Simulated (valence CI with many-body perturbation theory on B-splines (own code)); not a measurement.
Forbidden lines of Hs103+

Method: valence CI with perturbative core correlation (CI+MBPT): three valence electrons over a frozen Dirac-Fock core [He], a basis of 11 s, 11 p, 9 d, 7 f, 5 g, 2 h, 1 i functions for each j, with the one-electron correlation potential Σ1 (screened to all orders), the two-electron term Σ2, the three-electron term Σ3, Breit, model QED; selected single and double excitations, second order for the rest (own B-spline code, finite nucleus).

The last digits are not significant, and no measured levels were compared; by estimate large intervals hold to a few tenths of a per cent, small ones and those within an open d or f shell to about a per cent.

Lines 1 to 45 of 45 in falling wavelength, among levels below 39594 eV, chosen from the decays that carry over 1 % of a level's rate. Wavelengths and rates use the calculated energies. Electric multipoles are in the length gauge, E1 and E2 with the static RPA response of the core. Weak lines are less certain than strong ones. Lines between different terms over intervals too small for the method are left out, as are lines whose strength nearly cancels. The highest levels of a list are the least certain.

Levels are named by their leading jj configuration (3d3/2^4 stands for four electrons in 3d with j = 3/2), which in mixed levels can hold well under half, so a name can repeat and another be missing. Letters in brackets count levels of one name in rising energy.

| λ vac (Å) | Upper | Lower | Type | A (s⁻¹) | Branch % |
| --- | --- | --- | --- | --- | --- |
| 1.352 | (2s 2p1/2 2p3/2) J=3/2 [a] | (2s 2p1/2^2) J=1/2 | M1 | 3.62e+12 | 35.3 |
| 1.346 | (2s 2p1/2 2p3/2) J=5/2 | (2s 2p1/2^2) J=1/2 | E2 | 1.24e+11 | 74.5 |
| 1.328 | (2s 2p3/2^2) J=5/2 | (2s 2p1/2 2p3/2) J=5/2 | M1 | 2.99e+12 | 1.5 |
| 1.327 | (2s^2 2p3/2) J=3/2 | (2s^2 2p1/2) J=1/2 | M1 | 3.13e+12 | 38.6 |
| 1.327 | (2s^2 2p3/2) J=3/2 | (2s^2 2p1/2) J=1/2 | E2 | 1.61e+11 | 2.0 |
| 1.323 | (2s 2p3/2^2) J=5/2 | (2s 2p1/2 2p3/2) J=3/2 [a] | M1 | 2.30e+12 | 1.2 |
| 1.275 | (2s 2p1/2 2p3/2) J=5/2 | (2s^2 2p1/2) J=1/2 | M2 | 3.03e+10 | 18.2 |
| 0.6665 | (2s 2p1/2 3p1/2) J=1/2 [a] | (2s 2p1/2 2p3/2) J=3/2 [a] | E2 | 1.95e+13 | 1.6 |
| 0.6647 | (2s^2 3p1/2) J=1/2 | (2s^2 2p3/2) J=3/2 | E2 | 2.51e+13 | 24.4 |
| 0.6647 | (2s^2 3p1/2) J=1/2 | (2s^2 2p3/2) J=3/2 | M1 | 3.62e+12 | 3.5 |
| 0.5835 | (2s 2p1/2 3p3/2) J=5/2 | (2s 2p1/2 2p3/2) J=3/2 [b] | E2 | 3.96e+12 | 2.8 |
| 0.5830 | (2p1/2^2 3p3/2) J=3/2 | (2p1/2^2 2p3/2) J=3/2 | E2 | 1.48e+13 | 1.1 |
| 0.5796 | (2s 2p1/2 3p3/2) J=5/2 | (2s 2p1/2 2p3/2) J=5/2 | E2 | 8.59e+12 | 6.1 |
| 0.5795 | (2s 2p1/2 3p3/2) J=3/2 [a] | (2s 2p1/2 2p3/2) J=3/2 [a] | E2 | 1.12e+13 | 2.1 |
| 0.5789 | (2s^2 3p3/2) J=3/2 | (2s^2 2p3/2) J=3/2 | E2 | 1.54e+13 | 9.4 |
| 0.5786 | (2s 2p1/2 3p3/2) J=5/2 | (2s 2p1/2 2p3/2) J=3/2 [a] | E2 | 1.67e+12 | 1.2 |
| 0.4272 | (2s 2p1/2 4p3/2) J=5/2 | (2s 2p1/2 2p3/2) J=5/2 | E2 | 3.45e+12 | 1.3 |
| 0.4268 | (2s^2 4p3/2) J=3/2 | (2s^2 2p3/2) J=3/2 | E2 | 6.19e+12 | 2.6 |
| 0.4239 | (2s 2p1/2 4f7/2) J=7/2 [a] | (2s 2p1/2 2p3/2) J=3/2 [b] | E2 | 1.75e+13 | 1.0 |
| 0.4233 | (2s 2p1/2 4f7/2) J=5/2 | (2s 2p1/2 2p3/2) J=1/2 | E2 | 4.50e+13 | 2.7 |
| 0.4233 | (2s 2p1/2 4f7/2) J=7/2 [b] | (2s 2p1/2 2p3/2) J=3/2 [b] | E2 | 3.84e+13 | 2.3 |
| 0.4213 | (2s 2p1/2 4f7/2) J=7/2 [a] | (2s 2p1/2 2p3/2) J=3/2 [a] | E2 | 5.16e+13 | 3.1 |
| 0.4212 | (2s 2p1/2 4f7/2) J=9/2 | (2s 2p1/2 2p3/2) J=5/2 | E2 | 6.98e+13 | 4.2 |
| 0.4207 | (2s^2 4f7/2) J=7/2 | (2s^2 2p3/2) J=3/2 | E2 | 6.96e+13 | 4.2 |
| 0.4056 | (2s 2p1/2 3p3/2) J=3/2 [a] | (2s 2p1/2^2) J=1/2 | E2 | 7.21e+12 | 1.3 |
| 0.4052 | (2s 2p1/2 3p3/2) J=5/2 | (2s 2p1/2^2) J=1/2 | E2 | 1.51e+13 | 10.8 |
| 0.4031 | (2s^2 3p3/2) J=3/2 | (2s^2 2p1/2) J=1/2 | E2 | 1.98e+13 | 12.0 |
| 0.4031 | (2s^2 3p3/2) J=3/2 | (2s^2 2p1/2) J=1/2 | M1 | 2.35e+12 | 1.4 |
| 0.3980 | (2s 2p1/2 3d3/2) J=3/2 [a] | (2s^2 2p1/2) J=1/2 | E2 | 4.16e+13 | 1.5 |
| 0.3975 | (2s 2p1/2 3d3/2) J=5/2 | (2s^2 2p1/2) J=1/2 | E2 | 1.22e+14 | 8.3 |
| 0.3973 | (2p1/2^2 3d3/2) J=3/2 | (2s 2p1/2^2) J=1/2 | E2 | 1.60e+14 | 10.1 |
| 0.3899 | (2s 2p1/2 3d5/2) J=5/2 [b] | (2s^2 2p1/2) J=1/2 | E2 | 1.66e+14 | 2.2 |
| 0.3898 | (2p1/2^2 3d5/2) J=5/2 | (2s 2p1/2^2) J=1/2 | E2 | 1.60e+14 | 2.1 |
| 0.3898 | (2s 2p1/2 3d5/2) J=3/2 | (2s^2 2p1/2) J=1/2 | E2 | 1.96e+14 | 2.6 |
| 0.3243 | (2s 2p1/2 4p3/2) J=5/2 | (2s 2p1/2^2) J=1/2 | E2 | 7.60e+12 | 2.9 |
| 0.3229 | (2s^2 4p3/2) J=3/2 | (2s^2 2p1/2) J=1/2 | E2 | 9.28e+12 | 3.8 |
| 0.3221 | (2s 2p1/2 4f5/2) J=5/2 [a] | (2s 2p1/2^2) J=1/2 | E2 | 2.73e+13 | 1.5 |
| 0.3218 | (2s 2p1/2 4f5/2) J=5/2 [b] | (2s 2p1/2^2) J=1/2 | E2 | 3.63e+13 | 2.0 |
| 0.3218 | (2s 2p1/2 4f5/2) J=3/2 | (2s 2p1/2^2) J=1/2 | E2 | 6.30e+13 | 3.5 |
| 0.3204 | (2s^2 4f5/2) J=5/2 | (2s^2 2p1/2) J=1/2 | E2 | 4.91e+13 | 2.7 |
| 0.3198 | (2s 2p1/2 4d3/2) J=5/2 | (2s^2 2p1/2) J=1/2 | E2 | 3.03e+13 | 2.9 |
| 0.3197 | (2p1/2^2 4d3/2) J=3/2 | (2s 2p1/2^2) J=1/2 | E2 | 3.85e+13 | 3.4 |
| 0.3176 | (2s 2p1/2 4d5/2) J=5/2 [b] | (2s^2 2p1/2) J=1/2 | E2 | 3.93e+13 | 1.2 |
| 0.3176 | (2s 2p1/2 4d5/2) J=3/2 | (2s^2 2p1/2) J=1/2 | E2 | 5.60e+13 | 1.7 |
| 0.3176 | (2p1/2^2 4d5/2) J=5/2 | (2s 2p1/2^2) J=1/2 | E2 | 4.50e+13 | 1.4 |

Cost: the run behind this needed 2.7 min of wall time on one thread of Intel Xeon Platinum 8259CL (Skylake/Cascade Lake). The host was shared, so the time is rough.
